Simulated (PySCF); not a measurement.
Someone meant to run M06L/STO-3G (PySCF) on CH$_{2}$F$_{3}$O$_{3}$S (SMILES O=S(=O)([OH2+])C(F)(F)F), charge +1, singlet, at a GFN2-xTB geometry.

Input for PySCF:
```python
from pyscf import gto, scf, dft

mol = gto.M(
    atom='''
O 
S  1 1.398254
O  2 1.398253 1 126.201302
O  2 1.923965 3 100.631973 1 111.717577
C  2 1.909745 3 114.217079 1 -152.446859
F  5 1.297411 2 107.972305 3 77.919924
F  5 1.304564 6 112.642702 2 116.144536
F  5 1.304564 6 112.642701 7 127.710928
H  4 0.981029 2 117.862488 3 -133.179486
H  4 0.981029 9 110.147933 2 -139.204549
''',
    basis='sto-3g',
    charge=1,
    spin=0,
    verbose=4,
)

mf = dft.RKS(mol)
mf.xc = 'm06l'
mf.max_cycle = 3
mf.kernel()
```

The log (banner, timings and long lists left out):

```
number of NR cGTOs = 46
basis = sto-3g
ecp = {}

******** <class 'pyscf.dft.rks.RKS'> ********
method = RKS
initial guess = minao
damping factor = 0
level_shift factor = 0
DIIS = <class 'pyscf.scf.diis.CDIIS'>
diis_start_cycle = 1
diis_space = 8
diis_damp = 0
SCF conv_tol = 1e-09
SCF conv_tol_grad = None
SCF max_cycles = 3
direct_scf = True
direct_scf_tol = 1e-13
XC library pyscf.dft.libxc version 7.1.2
    S. Lehtola, C. Steigemann, M. J. T. Oliveira, and M. A. L. Marques,  SoftwareX 7, 1–5 (2018)
XC functionals = m06l
    Y. Zhao and D. G. Truhlar,  J. Chem. Phys. 125, 194101 (2006)
    Y. Zhao and D. G. Truhlar,  J. Chem. Phys. 125, 194101 (2006)
    Y. Zhao and D. G. Truhlar,  Theor. Chem. Acc. 120, 215 (2008)
radial grids:
    Treutler-Ahlrichs [JCP 102, 346 (1995); DOI:10.1063/1.469408] (M4) radial grids

becke partition: Becke, JCP 88, 2547 (1988); DOI:10.1063/1.454033
pruning grids: <function nwchem_prune>
grids dens level: 3
symmetrized grids: False
atomic radii adjust function: <function treutler_atomic_radii_adjust>
small_rho_cutoff = 0
Set gradient conv threshold to 3.16228e-05
Initial guess from minao.
tot grids = 137648
init E= -952.116770945027
  HOMO = -0.389150129990487  LUMO = -0.146480616136599  gap/eV = 6.60337
cycle= 1 E= -949.119534088448  delta_E=    3  |g|= 1.33  |ddm|= 4.58
  HOMO = -0.201336605151853  LUMO = -0.152896958258934  gap/eV = 1.31811
cycle= 2 E= -947.197064472048  delta_E= 1.92  |g|= 2.42  |ddm|=  6.2
  HOMO = -0.32080692024242  LUMO = -0.2358810008794  gap/eV = 2.31095
cycle= 3 E= -949.526318783058  delta_E= -2.33  |g|= 0.714  |ddm|= 5.22
SCF not converged.
SCF energy = -949.526318783058
```

Task: Why isn't this the intended calculation, and what should change?

Result: max_cycle is too small for the SCF. The run doesn't converge: `SCF not converged.`. Mend: leave the default of 50.
```diff
 mf.xc = 'm06l'
-mf.max_cycle = 3
 mf.kernel()
```
The mended run converges to -949.75540 Eh.
